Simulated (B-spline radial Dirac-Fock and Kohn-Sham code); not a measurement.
# Internal conversion coefficients of Cm at 500 keV

Z = 96 (curium), transition energy 500 keV. Level of theory: a Dirac-Hartree-Slater potential of the neutral atom with a Latter tail (no hole, which puts coefficients of high multipoles low close above an edge), finite nucleus with surface currents; a radial B-spline solver. Subshells that would emit electrons below 1 keV are left out.

```tsv
subshell	electron energy (keV)	E1	E3	E4	E5	M1
K	371.76	0.0123	0.0827	0.190	0.419	0.280
L1	475.47	0.00177	0.0273	0.0982	0.329	0.0498
L2	476.35	0.000396	0.0747	0.357	1.42	0.00701
L3	481.03	0.000193	0.0124	0.0509	0.196	0.000200
M1	493.66	0.000413	0.00738	0.0283	0.100	0.0120
M2	494.06	0.000103	0.0210	0.103	0.423	0.00190
M3	495.16	5.36e-05	0.00368	0.0153	0.0603	5.65e-05
M4	495.78	1.11e-06	6.99e-05	0.00127	0.0138	1.29e-06
M5	495.99	1.27e-06	4.71e-05	0.000521	0.00396	9.23e-07
total		0.0155	0.241	0.900	3.19	0.356
```

**Question.** For a pure E5 transition, what fraction of decays emits a photon?

**Answer.** 1/(1 + α) = 0.239 with the total α = 3.19; the total includes the outer subshells that are not listed.

Values without a named source are computed, but for edge energies of neutral atoms, which are taken from tables.
